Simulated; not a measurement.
Basis sets compared for WO2(CH3)2 (C2H6O2W). Charge 0, multiplicity 1. Geometry PBE0-D4/def2-SVP. The program on 4 threads of Intel Xeon 6975P-C on a shared host; times are rough, and most runs start from earlier orbitals.

```xyz
11

W    -0.142   -0.593   -0.497
O     0.672   -2.088   -0.495
O    -1.310   -0.571   -1.735
C     1.261    0.932   -0.879
H     1.778    0.792   -1.842
H     2.024    0.940   -0.080
H     0.750    1.911   -0.905
C    -1.125   -0.367    1.353
H    -1.651    0.605    1.376
H    -0.387   -0.400    2.174
H    -1.869   -1.161    1.530
```

In the def2 sets W takes a core potential; there is no spin–orbit coupling.

| level | functions | energy (Eh) | HOMO (eV) | LUMO (eV) | wall time |
| --- | --- | --- | --- | --- | --- |
| PBE-D4/def2-SVP | 118 | -297.0920 | -7.17 | -3.05 | 0.65 s |
| PBE-D4/def2-TZVP | 200 | -297.3800 | -7.24 | -3.16 | 1 s |
| r2SCAN-D4/def2-TZVP | 200 | -297.5091 | -7.56 | -3.04 | 1.6 s |
| PBE0-D4/def2-SVP | 118 | -297.0225 | -8.63 | -2.33 | 0.75 s |
| PBE0-D4/def2-TZVP | 200 | -297.3119 | -8.69 | -2.38 | 1.4 s |

Task: Estimate the rows for PBE-D4/def2-TZVPD, r2SCAN-D4/def2-TZVPD, PBE0-D4/def2-TZVPD.

Result: 
```
               level  functions  energy (Eh)  HOMO (eV)  LUMO (eV)  wall time
   PBE-D4/def2-TZVPD        251    -297.3818      -7.27      -3.19      1.4 s
r2SCAN-D4/def2-TZVPD        251    -297.5108      -7.58      -3.05      2.4 s
  PBE0-D4/def2-TZVPD        251    -297.3136      -8.70      -2.40      1.9 s
```
